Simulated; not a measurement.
Consider the redistribution: `[CH3][GeH]([CH3])[CH3]` + `[SiH3][O][Al]([Cl])[Br]` → `[CH3][GeH]([CH3])[Br]` + `[CH3][Al]([Cl])[O][SiH3]`.

Gas-phase electronic energies from the program, PBE0-D4/def2-TZVP geometries. CCSD(T)/CBS is the MP2 limit (def2-TZVPP, def2-QZVPP) plus CCSD(T) − MP2 in def2-TZVPP, frozen cores. DFT in def2-TZVPP. B3LYP here is the variant with VWN-RPA as its local correlation; programs differ in this. For Br, Ge outer-core shells are correlated without core-valence functions, which leaves a few kJ/mol of doubt a bond. Scalar relativity is left out up to krypton. One conformer a species, not always the lowest.

```json
{"level": "PBE-D4", "ΔE (kJ/mol)": "29.0", "difference from CCSD(T)/CBS": "-11.4"}
{"level": "r2SCAN-D4", "ΔE (kJ/mol)": "34.3", "difference from CCSD(T)/CBS": "-6.1"}
{"level": "ωB97X-V", "ΔE (kJ/mol)": "34.5", "difference from CCSD(T)/CBS": "-5.9"}
{"level": "ωB97M-V", "ΔE (kJ/mol)": "32.9", "difference from CCSD(T)/CBS": "-7.5"}
{"level": "B2PLYP", "ΔE (kJ/mol)": "35.3", "difference from CCSD(T)/CBS": "-5.1"}
{"level": "PBE", "ΔE (kJ/mol)": "28.5", "difference from CCSD(T)/CBS": "-11.9"}
{"level": "r2SCAN", "ΔE (kJ/mol)": "34.1", "difference from CCSD(T)/CBS": "-6.3"}
{"level": "PBE0", "ΔE (kJ/mol)": "32.4", "difference from CCSD(T)/CBS": "-8.0"}
{"level": "B3LYP", "ΔE (kJ/mol)": "30.8", "difference from CCSD(T)/CBS": "-9.6"}
{"level": "HF/def2-TZVPP", "ΔE (kJ/mol)": "38.4", "difference from CCSD(T)/CBS": "-2.0"}
{"level": "CCSD/def2-TZVPP", "ΔE (kJ/mol)": "42.0", "difference from CCSD(T)/CBS": "1.6"}
{"level": "CCSD(T)/def2-TZVPP", "ΔE (kJ/mol)": "41.5", "difference from CCSD(T)/CBS": "1.1"}
{"level": "MP2/def2-QZVPP", "ΔE (kJ/mol)": "41.9", "difference from CCSD(T)/CBS": "1.5"}
{"level": "SCS-MP2/def2-QZVPP", "ΔE (kJ/mol)": "41.1", "difference from CCSD(T)/CBS": "0.7"}
{"level": "MP2/CBS(def2)", "ΔE (kJ/mol)": "41.5", "difference from CCSD(T)/CBS": "1.1"}
{"level": "CCSD/CBS(def2)", "ΔE (kJ/mol)": "40.9", "difference from CCSD(T)/CBS": "0.5"}
{"level": "CCSD(T)/CBS", "ΔE (kJ/mol)": "40.4", "difference from CCSD(T)/CBS": "0"}
```

Largest T1 diagnostic among the species: 0.010.

In def2-TZVPP, CCSD(T) changes the Hartree–Fock value by +3.1 kJ/mol (the triples alone add −0.6 kJ/mol) and MP2 changes it by +4.2 kJ/mol. From PBE to PBE0 (25 % exact exchange), in def2-TZVPP and without D4, ΔE moves by +3.9 kJ/mol.

CCSD(T)/CBS has its own doubt, a few kJ/mol and more with outer-core shells, so smaller differences from it don't rank the levels.

Wall-clock times of runs on species here (8 to 14 atoms): PBE-D4/def2-TZVPP single point (4 runs), 1 to 5 s each on 2 to 4 threads; r2SCAN-D4/def2-TZVPP single point (4 runs), 1.8 to 9 s each on 2 to 4 threads; wB97X-V/def2-TZVPP single point (4 runs), 3.1 to 16 s each on 2 to 4 threads; wB97M-V/def2-TZVPP single point (4 runs), 4.4 to 23 s each on 2 to 4 threads; PBE0-D4/def2-TZVP relaxation (4 runs), 10 s to 2.9 min each on 2 to 4 threads, plus one NVIDIA H100 GPU for one of the runs; PBE0-D4/def2-TZVP vibrational analysis (3 runs), 59 s to 3.7 min each on 4 threads. They ran on various AMD EPYC and Intel Xeon processors (where recorded). Some hosts and some GPUs were shared, so the times are rough. The program was a development build.
